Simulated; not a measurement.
Charge is removed step by step from the 6p down level of Fm3+, starting from [Hg] 5f11 6p(up 3, down 3). All-electron calculation, scalar-relativistic Kohn-Sham, r2SCAN, spin-polarised, spherical densities, finite nucleus; open shells are filled with parallel spins first (spin-orbit coupling, left out, can overturn this in heavy ions); meta-GGA in the generalised Kohn-Sham scheme; Fermi nuclear charge, rms radius 5.89 fm (estimated from 0.836 A^(1/3) + 0.57 fm). Program: a radial shooting solver on a logarithmic mesh with Libxc functionals.

removed (e)	E - E(0) (eV)	eigenvalue (eV)	E minus straight line (eV)
0	0.000	-53.228	0.000
0.25	13.681	-56.352	-1.177
0.5	28.144	-59.492	-1.572
0.75	43.394	-62.645	-1.180
1	59.432	-65.809	0.000

Removing the whole electron costs 59.432 eV by Delta-SCF, against 53.228 eV from minus the eigenvalue at the starting occupation. Slater's transition state (half an electron removed) gives 59.492 eV. Integrating minus the eigenvalue over the occupation (Janak's theorem) gives 59.501 eV. In this scalar-relativistic scheme the density is built from large components alone, so the theorem holds only approximately. The mean slope of the eigenvalue, de/dn, is 12.6 eV per electron.

Time and hardware: 5 timed runs behind this took 0.34 s of wall time each, on one thread (processor not recorded).
